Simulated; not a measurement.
Dynamic dipole polarisability and lines of the astatine ion At7+, [Xe] 4f14 5d10. Calculated with a radial shooting solver on a logarithmic mesh with Libxc functionals: scalar-relativistic Kohn-Sham, PBE, spin-unpolarised, spherical densities, finite nucleus; Fermi nuclear charge, rms radius of each element as measured or else 0.836 A^(1/3) + 0.57 fm. Time-dependent linear response with the Hartree and adiabatic LDA kernel, continuum included through the Sternheimer equations, no spin-orbit coupling, so fine structure and intercombination lines are absent. Lines are the poles of the dipole polarisability below minus the highest occupied eigenvalue, found on a grid refined at the orbital gaps; the lowest seven at most are given, and weak or close lines can be missed. The first line takes the name of the lowest orbital gap if no other gap lies below it; otherwise a line is named after a gap within 0.6 % of it, if that gap stands alone.

photon energy (eV),alpha (bohr^3)
0,1.836
2.023,1.838
14.162,1.913
26.300,2.149
38.438,2.843
50.577,-2.705
62.715,3.370
74.854,-107.3

Lines (eV, oscillator strength): 48.841 (25.39 nm, 5d-6p), f = 1.19; 74.564 (16.63 nm, unassigned), f = 6.37; 83.042 (14.93 nm, 5d-7p), f = 0.487; 93.290 (13.29 nm, unassigned), f = 1.90; 97.631 (12.70 nm, 5d-8p), f = 0.158; 102.70 (12.07 nm, unassigned), f = 0.651. Higher lines, where found, are left out when the end of the mesh affects them. Those listed give 81 % of the static polarisability (sum of f/w^2). Orbital energy gaps for comparison: 5d-6p 47.712 eV; 5d-5f 65.969 eV; 5d-7p 82.666 eV; 5d-6f 90.264 eV; 5d-8p 97.480 eV.

The run behind this took 7.3 s on one thread (processor not recorded).
